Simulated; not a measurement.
`[CH3][Al]([F])[SiH2]F` + `BO` → `[CH3][Al]([F])[BH]O` + `F[SiH3]`  (formal exchange of groups at the Al–Si bond)

Computed with an electronic-structure code on PBE0-D4/def2-TZVP structures; ΔE is electronic, products minus reactants. CCSD(T)/CBS adds triple-zeta CCSD(T) − MP2 to the extrapolated MP2 energy (def2 sets, frozen cores). This one scheme is used for every species. Functionals use def2-TZVPP. One conformer a species, not always the lowest.

```csv
level,ΔE (kJ/mol)
PBE-D4,37.3
MP2/def2-QZVPP,29.4
```

Problem. What does CCSD(T)/CBS give? (Best estimate.)

Solution. The program gave: +30.3 kJ/mol. The listed levels differ from it by 7.0, -0.9 kJ/mol.

Largest T1 diagnostic among the species: 0.014.

CCSD(T)/CBS has its own doubt, a few kJ/mol and more with outer-core shells, so smaller differences from it don't rank the levels.

Wall-clock times of runs on species here: CCSD(T)/def2-TZVPP single point (4 runs), 1.4 to 75 s each. They ran on 2 to 4 threads of AMD EPYC 7R13 or Intel Xeon Platinum 8488C (where recorded). Some shared hosts; development build.
